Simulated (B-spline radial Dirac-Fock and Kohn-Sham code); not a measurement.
Model: relaxed Dirac-Fock hole states (ΔSCF) with Breit and QED corrections and a finite nucleus. Program: a radial B-spline solver. Free neutral atoms.

Q: Order these X-ray lines by photon energy, lowest first.
A. Ba Lℓ
B. Pd Lγ5
C. In Lγ3
D. At Mα2
E. In Lη
F. Sr Lγ3

A: F (2203.4 eV), D (2576.5 eV), E (3110.0 eV), B (3237.6 eV), A (3952.1 eV), C (4162.3 eV).

Values without a named source are computed, but for edge energies of neutral atoms, which are taken from tables.
